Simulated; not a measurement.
def2 core potentials replace the inner electrons of Sn.

Cartesian coordinates (Å):
```xyz
53

Sn     2.9657    -0.0011    -0.1658
Sn     1.2971     2.8155     0.2592
Sn    -1.9592     2.8248    -0.2137
Sn    -3.5944     0.0004     0.2024
Sn    -1.9603    -2.8246    -0.2140
Sn     1.2959    -2.8168     0.2588
O      2.2435     1.3258     1.3614
O     -0.4900     2.8974     1.3300
O     -2.7875     1.5736     1.3051
O     -2.7880    -1.5733     1.3049
O     -0.4910    -2.8981     1.3298
O      2.2429    -1.3276     1.3613
Sn     1.6088    -0.0007     2.9261
Sn    -1.3479     1.7046     2.9025
Sn    -1.3485    -1.7049     2.9024
O     -0.3565    -0.0003     2.0964
O      0.5586     1.6125     3.9034
O     -2.2360    -0.0001     3.8795
O      0.5576    -1.6129     3.9041
O      2.1181     1.5725    -1.2592
O     -0.1774     2.9021    -1.2898
O     -2.8990     1.3279    -1.3195
O     -2.8996    -1.3274    -1.3197
O     -0.1786    -2.9026    -1.2902
O      2.1174    -1.5740    -1.2595
Sn     0.6897     1.7020    -2.8538
Sn    -2.2665     0.0002    -2.8933
Sn     0.6891    -1.7026    -2.8542
O     -0.3098    -0.0002    -2.0503
O     -1.2048     1.5899    -3.8911
O     -1.2056    -1.5897    -3.8913
O      1.6453    -0.0005    -3.7864
H      2.1383     4.2964     0.4065
H     -2.8118     4.2987    -0.3592
H     -5.2993     0.0006     0.3190
H     -2.8134    -4.2983    -0.3596
H      2.1369    -4.2978     0.4059
H      3.0162    -0.0011     3.9105
H     -2.0708     2.9374     3.8532
H     -2.0718    -2.9377     3.8528
H      0.9020     2.2201     4.5862
H     -2.9605     0.0000     4.5341
H      0.9024    -2.2235     4.5834
H      1.3976     2.9347    -3.8172
H     -3.6856     0.0006    -3.8594
H      1.3962    -2.9357    -3.8178
H     -1.5874     2.2619    -4.4878
H     -1.5884    -2.2612    -4.4883
H      2.0520    -0.0006    -4.6746
C      5.0976     0.0019    -0.3006
H      5.4658    -0.9846     0.0349
H      5.4776     0.8067     0.3550
H      5.3774     0.1896    -1.3531
```
Charge +2, spin multiplicity 1.

Q: Give the HOMO–LUMO gap, vertical electron affinity (Delta-SCF), total energy, HOMO and LUMO at the level PBE0-D3(BJ)/def2-SVP // PBE-D3(BJ)/def2-SVP.

A: 
- HOMO–LUMO gap: 5.98 eV
- vertical electron affinity (Delta-SCF): 6.40 eV
- total energy: -4123.8984 Ha
- HOMO: -13.42 eV
- LUMO: -7.43 eV
